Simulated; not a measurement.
Kinetic energies: the exact non-interacting value of the Kohn-Sham orbitals and orbital-free approximations, in hartree. Species: C4+ [He]; C4+ [He]; Cn [Rn] 5f14 6d10 7s2; Eu+ [Xe] 4f7 6s1. All-electron calculation, non-relativistic Kohn-Sham, PBE, spin-polarised, spherical densities, point nucleus. Program: a radial shooting solver on a logarithmic mesh with Libxc functionals. Every spin shell is full or empty, so the densities are truly spherical. Functionals are evaluated on that one density, not self-consistently.

functional	C4+	C4+	Cn	Eu+
exact	32.2982	32.2982	40936.4	10423.1
Thomas-Fermi	29.400	29.400	39245	9900.4
von Weizsacker	32.298	32.298	12934	4012.4
TF + vW	61.698	61.698	52180	13913
TF + vW/9	32.989	32.989	40682	10346
TF + vW/5	35.860	35.860	41832	10703
LC94	32.843	32.843	40953	10422
APBEK	32.800	32.800	40958	10426
revAPBEK	33.087	33.087	41005	10443
Perdew 92	32.996	32.996	40685	10347
LKT	52.241	52.241	46680	12245
PG1	49.845	49.845	45399	11847
DePristo-Kress	33.012	33.012	40855	10402
Ernzerhof	34.200	34.200	40754	10371

Time and hardware: 4 timed runs behind this took 0.07 to 0.4 s of wall time each, on one thread (processor not recorded).
